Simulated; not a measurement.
Gas-phase electronic energies from the program, PBE0-D4/def2-TZVP geometries. CCSD(T)/CBS adds triple-zeta CCSD(T) − MP2 to the extrapolated MP2 energy (def2 sets, frozen cores). This one scheme is used for every species. DFT in def2-TZVPP. Each species was taken in one conformer, which may not be the lowest.

Consider the cleavage of the B–Si bond: `B[SiH2]CS` + `BNC` → `BN(B)C` + `[SiH3]CS`.

(1) Is it downhill or uphill in electronic energy at CCSD(T)/CBS, and by how much? (Estimate.)

(2) What do these levels give: PBE0-D4, r2SCANh, CAM-B3LYP, HF/def2-TZVPP, MP2/def2-QZVPP, MP2/CBS(def2)? (Best estimate.)

Largest T1 diagnostic among the species: 0.012.

## Answers

(1) Computed: Downhill: ΔE = -124.3 kJ/mol.

(2) The program gave: PBE0-D4 -115.9, r2SCANh -120.2, CAM-B3LYP -125.6, HF/def2-TZVPP -128.3, MP2/def2-QZVPP -133.4, MP2/CBS(def2) -132.9 kJ/mol.

From BLYP to BHLYP (50 % exact exchange), in def2-TZVPP and without D4, ΔE moves by −9.5 kJ/mol. At CCSD(T), def2-SVP lies −7.0 kJ/mol from the extrapolated value and def2-TZVPP −0.5 kJ/mol. Leaving LDA and LC-ωPBE aside and taking each functional with its dispersion term where it has one, the values, not all of them listed here, spread over 15.6 kJ/mol, from BHLYP-D4 to PBE-D4. LDA lies −10.0 kJ/mol from PBE without D4.

Wall-clock times of runs on species here (9 to 11 atoms): CCSD(T)/def2-SVP single point (4 runs), 0.6 to 5.5 s each; PBE0-D4/def2-TZVP vibrational analysis (4 runs), 28 s to 3.8 min each. They ran on 2 to 4 threads of various AMD EPYC and Arm Neoverse processors. The hosts were shared, and the program was a development build.
